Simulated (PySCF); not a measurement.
Cs (SMILES [Cs]), doublet (core potentials on Cs).

PySCF was given this input:
```python
from pyscf import gto, scf, dft

mol = gto.M(
    atom='''
Cs    0.000000    0.000000    0.000000
''',
    basis='def2-tzvp',
    ecp={'Cs': 'def2-tzvp'},
    charge=0,
    spin=1,
    verbose=4,
)

mf = dft.UKS(mol)
mf.xc = 'pbe'
mf.kernel()
```

Task: Predict the <S^2> from PBE/def2-TZVP (PySCF).

Result: 0.750

Task: What is the computed number of basis functions (PBE/def2-TZVP)?

Result: 29

Task: Give the HOMO energy at the level PBE/def2-TZVP.

Result: -2.27 eV

Task: What is the computed total energy (PBE/def2-TZVP)?

Result: -20.1471 Eh

These values belong to the state on which the SCF converged, which isn't shown to be the lowest.
